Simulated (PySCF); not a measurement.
## A survey of $^{15}$N NMR shifts

- geometry: GFN2-xTB
- PBE0/pcSseg-1 with gauge-including orbitals
- run in PySCF
- averaged over atoms made equivalent by symmetry, fast rotation or ring inversion, single conformer, non-relativistic, no solvent

Shieldings were converted by a linear fit to measured shifts: $^{15}$N (scatter 6.3 ppm rms vs CH3NO2, solution or neat liquid). Occasional misses reach two or three times the rms, and more in compound classes unlike the fitted ones.

(1) Give the $^{15}$N shifts of `N#C[C@H]1C[C@@H](Cl)C1`, `CSc1nnsc1C=O`, `C[C@@H]1CO[Si@@](N)(F)O1`.

(2) Order these by $^{15}$N shift, lowest first.
A. C=N[SiH2]C[SiH2]C[SiH3]
B. O=CN[SiH2]C1=C[SiH2]C=C1
C. N#C/C=C/[SiH2]S[SiH3]
D. O=CNC1=C[SiH2]C=C[SiH2]1
E. N#CC/C=C/CCl
F. C=C[Si@H](N)C[SiH2][SiH3]

## Answers

(1) 
```json
{"compound": "N#C[C@H]1C[C@@H](Cl)C1", "environment": "nitrile nitrogen", "δ (ppm)": "-116.9"}
{"compound": "[CH3:1][S:2][c:3]1[n:4][n:5][s:6][c:7]1[CH:8]=[O:9]", "environment": "N5: pyridine-type nitrogen of an azole", "δ (ppm)": "50.8"}
{"compound": "[CH3:1][S:2][c:3]1[n:4][n:5][s:6][c:7]1[CH:8]=[O:9]", "environment": "N4: pyridine-type nitrogen of an azole", "δ (ppm)": "33.3"}
{"compound": "C[C@@H]1CO[Si@@](N)(F)O1", "environment": "nitrogen bonded to Si, 2 H", "δ (ppm)": "-376.1"}
```

(2) F (-380.3 ppm, nitrogen bonded to Si, 2 H), B (-276.7 ppm, amide-type nitrogen), D (-219.2 ppm, amide-type nitrogen), E (-116.5 ppm, nitrile nitrogen), C (-95.3 ppm, nitrile nitrogen), A (-2.5 ppm, imine nitrogen).

Run times: 9 timed runs behind this (PBE0/pcSseg-1 NMR shielding; inputs of 13 to 20 atoms) took 16 s to 2.1 min of wall time each (median 53 s), on one thread of various Arm Neoverse and Intel Xeon processors (where recorded). Some hosts were shared with other jobs.
